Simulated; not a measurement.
Reactions of `[OH][GeH]1[CH2][SiH2]1`.

Calculated with an electronic-structure code (gas phase, PBE0-D4/def2-TZVP geometries, no zero-point term in ΔE). CCSD(T)/CBS adds triple-zeta CCSD(T) − MP2 to the extrapolated MP2 energy (def2 sets, frozen cores). This one scheme is used for every species, atoms too. DFT in def2-TZVPP. B3LYP here is the variant with VWN-RPA as its local correlation; programs differ in this. No spin–orbit coupling; open shells (•) take unrestricted orbitals. Spin–orbit coupling would lower the free atoms: a little for C, O, Si; clearly for Ge. For Ge outer-core shells are correlated without core-valence functions, so the limit isn't a true one: a few kJ/mol of doubt a bond, and 10 to 20 or more in all where bonds break to atoms. Scalar relativity is left out up to krypton. One conformer a species, not always the lowest.

| reaction | PBE0-D4 (kJ/mol) | B3LYP-D4 (kJ/mol) | r2SCAN-D4 (kJ/mol) | CCSD/CBS(def2) (kJ/mol) |
| --- | --- | --- | --- | --- |
| `[OH][GeH]1[CH2][SiH2]1` → `O=[CH][GeH2][SiH3]` | 53 | 31 | 51 | 54 |
| `[OH][GeH]1[CH2][SiH2]1` → C• + Ge• + 6 H• + O• + Si• | 3235 | 3231 | 3268 | 3218 |
| `[OH][GeH]1[CH2][SiH2]1` → `[SiH3][CH]1[O][GeH2]1` | 109 | 96 | 103 | 103 |
| `[OH][GeH]1[CH2][SiH2]1` + `FB(S)O[SiH3]` → `[OH][Ge]1([F])[CH2][SiH2]1` + `[SiH3]OBS` | 85 | 79 | 84 | 84 |
| `[OH][GeH]1[CH2][SiH2]1` → `[SiH3][GeH]1[CH2][O]1` | 75 | 66 | 71 | 77 |
| `[OH][GeH]1[CH2][SiH2]1` + H₂ → `[CH2]1[SiH2][GeH2]1` + H₂O | -13 | -6 | -4 | -16 |
| `[OH][GeH]1[CH2][SiH2]1` + `[F][ZnH]` → `[F][Zn][GeH]1[CH2][SiH2]1` + H₂O | -63 | -55 | -54 | -66 |
| `[OH][GeH]1[CH2][SiH2]1` → `O[CH]1[SiH2][GeH2]1` | 123 | 125 | 129 | 132 |

(1) Give the CCSD(T)/CBS values in the same order. (An estimate is asked.)

Largest T1 diagnostic: 0.018, for `[F][ZnH]`.

Results:

(1) Computed: 56, 3270, 100, 82, 74, -12, -67, 131 kJ/mol.

Wall times of runs on species here (2 to 10 atoms): PBE0-D4/def2-TZVPP single point (13 runs), 0.05 to 4.5 s each on 2 to 4 threads, plus one NVIDIA H100 GPU for one of the runs; CCSD(T)/def2-TZVPP single point (11 runs), 0.1 s to 4.4 min each on 2 to 4 threads. They ran on various AMD EPYC, Arm Neoverse and Intel Xeon processors (where recorded). Some hosts and some GPUs were shared, so the times are rough. The program was a development build.
